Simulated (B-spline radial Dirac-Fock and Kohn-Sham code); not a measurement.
## The Mc atom: differential elastic cross section for electrons at 7.54 keV

Model: relativistic (Dirac) partial waves in the static field of the Dirac-Fock atom with Furness-McCarthy exchange, without polarisation or absorption potentials. Program: an atomic code on a B-spline grid.

The run's input, task.json:

```json
{"items": [{
  "Z": 115,
  "q": 0,
  "cfg": [[1, 0, 2], [2, 0, 2], [2, 1, 6], [3, 0, 2], [3, 1, 6], [3, 2, 10], [4, 0, 2], [4, 1, 6], [4, 2, 10], [4, 3, 14], [5, 0, 2], [5, 1, 6], [5, 2, 10], [5, 3, 14], [6, 0, 2], [6, 1, 6], [6, 2, 10], [7, 0, 2], [7, 1, 3]],
  "A": 290,
  "rrms": 6.1036,
  "do": "elastic",
  "energies": [[7540.0, 0]],
  "theta": [0, 10, 20, 30, 40, 50, 60, 70, 80, 90, 100, 110, 120, 130, 140, 150, 160, 170, 180]
}]}
```

Command: `python xray2_run.py task.json out`

| θ (°) | dσ/dΩ (a₀²/sr) | Sherman function |
| --- | --- | --- |
| 0 | 481 | 0.000 |
| 10 | 5.25 | 0.004 |
| 20 | 0.749 | -0.012 |
| 30 | 0.250 | -0.035 |
| 40 | 0.116 | 0.054 |
| 50 | 0.0608 | 0.154 |
| 60 | 0.0343 | 0.030 |
| 70 | 0.0250 | -0.272 |
| 80 | 0.0250 | -0.293 |
| 90 | 0.0262 | -0.069 |
| 100 | 0.0231 | 0.196 |
| 110 | 0.0153 | 0.470 |
| 120 | 0.00723 | 0.665 |
| 130 | 0.00528 | -0.175 |
| 140 | 0.0138 | -0.503 |
| 150 | 0.0321 | -0.325 |
| 160 | 0.0548 | -0.184 |
| 170 | 0.0733 | -0.083 |
| 180 | 0.0804 | 0.000 |

The total elastic cross section is 5.14 a₀², the first transport cross section 0.364 a₀² and the second, weighted with (3/2) sin²θ, 0.490 a₀². The mean deflection is ⟨1 − cos θ⟩ = 0.0707, and 2.5 % of the collisions scatter beyond 90°.

On this grid of angles the cross section has minima near 80°, 130°.

Phase shifts modulo π (rad) for κ = −1 to −5: 0.584, 1.360, -0.286, 1.515, 0.485.

Values without a named source are computed, but for edge energies of neutral atoms, which are taken from tables.
